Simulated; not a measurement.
These are the eigenvalues of the occupied orbitals of an atom or ion with whole-number occupations (eV). Calculated with a radial shooting solver on a logarithmic mesh with Libxc functionals: non-relativistic Kohn-Sham, TPSS, spin-polarised, spherical densities, point nucleus; meta-GGA in the generalised Kohn-Sham scheme.

orbital  eigenvalue
1s        -120797.5
2s        -22346.58
2p        -21719.04
3s        -6693.482
3p        -6382.337
3d        -5804.626
4s        -2620.709
4p        -2471.736
4d        -2194.604
4f        -1810.679
5s        -1365.154

Which element is it, and in what charge state? The configuration may be excited. Open shells, if any, are filled with parallel spins first.

Answer. Z = 100, fermium, charge +38: Fm38+ in [Kr] 4d10 4f14 5s2. The list shows which subshells hold electrons but not how many an open one holds; the 1s level, -4439.2 hartree, gives Z - s = 94.2 by -(Z - s)^2/2, which with screening narrows Z to a few neighbours, and the depths of the outer levels then fix element, charge and occupations together.

Run time: the calculation behind this took 0.21 s of wall time on one thread (processor not recorded).
